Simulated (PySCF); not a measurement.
CH$_{9}$AlO$_{2}$Si$_{2}$, singlet, geometry from GFN2-xTB (such geometries of metal compounds can be far from the true shape) (core potentials on Al, Si).

The PySCF input:
```python
from pyscf import gto, scf, dft

mol = gto.Mole()
mol.atom = '''
    Al    0.32822742    0.51741072    0.46892231
    C     1.16848016    1.86037234    1.66597219
    H     1.79239289    1.38246890    2.42004864
    H     0.41324739    2.46018410    2.17392398
    H     1.79207614    2.55355308    1.10100796
    O    -0.78572777    0.98862120   -0.69801574
    Si   -1.87081817    1.39148817   -1.84213483
    H    -3.19780629    1.07484934   -1.30942585
    H    -1.56441436    0.61829392   -3.04673104
    H    -1.71333385    2.83047692   -2.07166942
    O     0.70859396   -1.11571406    0.58712668
    Si    1.04257281   -2.70645677    0.66099281
    H    -0.19532967   -3.40007236    1.02218297
    H     2.06855509   -2.86552681    1.69579393
    H     1.53928084   -3.11649754   -0.65385383
'''
mol.basis = 'lanl2dz'
mol.ecp = {'Al': 'lanl2dz', 'Si': 'lanl2dz'}
mol.verbose = 4
mol.build()

mf = dft.RKS(mol)
mf.xc = 'r2scan'
mf = mf.density_fit(auxbasis='def2-universal-jkfit')
mf.kernel()
```

Estimate the HOMO energy that DF-R2SCAN/LANL2DZ (PySCF) returns for this input.

-6.90 eV

What Mulliken (on the basis functions themselves) charges in atom order does DF-R2SCAN/LANL2DZ give?

Al1 1.61, C2 -1.14, H3 0.25, H4 0.25, H5 0.25, O6 -1.09, Si7 0.80, H8 -0.10, H9 -0.10, H10 -0.10, O11 -1.09, Si12 0.80, H13 -0.10, H14 -0.10, H15 -0.10

What number of basis functions does DF-R2SCAN/LANL2DZ give?

69
